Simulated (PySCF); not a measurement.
C2H3S (SMILES [CH]1CS1), doublet, at a GFN2-xTB geometry. Base run: PBE/cc-pVTZ run with PySCF.

Here is a job for PySCF.
```python
from pyscf import gto, scf, dft

mol = gto.Mole()
mol.atom = '''
    C     0.05294100   -0.72357840   -0.77568242
    S    -0.04899591   -0.07457410    0.80861060
    C    -0.03531601    0.72953333   -0.83481913
    H     0.83595114   -1.37166937   -1.11628781
    H     0.82720979    1.35163118   -1.06004096
    H    -0.98497645    1.17749431   -1.09843144
'''
mol.basis = 'cc-pvtz'
mol.spin = 1
mol.verbose = 4
mol.build()

mf = dft.UKS(mol)
mf.xc = 'pbe'
mf.kernel()
mf.analyze()
```

Each row names what was changed in the base input (with any setting that the change needs).

```
change                                           ΔE vs base (mEh)  fitting functions  dipole (D)
-----------------------------------------------  ----------------  -----------------  ----------
base                                                        0.000                  -        1.28
auxbasis = cc-pvqz-jkfit                                   -0.009                513        1.28
auxbasis = cc-pvtz-ri                                     -14.022                374        1.28
auxbasis = default (with mf = mf.density_fit())            -0.031                369        1.28
auxbasis = even-tempered beta=3.0                          -0.821                416        1.28
auxbasis = def2-svp-ri                                     -648.0                200        1.26
auxbasis = autoaux                                         -0.006                708        1.28
auxbasis = def2-universal-jfit                             -0.126                182        1.28
auxbasis = cc-pvdz-jkfit                                   -0.137                321        1.28
auxbasis = even-tempered beta=1.6                          -0.003                897        1.28
```

A fitting set is made for a task (jfit for Coulomb, jkfit for Coulomb and exchange, ri for correlation) and for a family of orbital bases.

Open shells are given as the SCF converged; they aren't shown to be the lowest states, and a large step between rows can be another state.
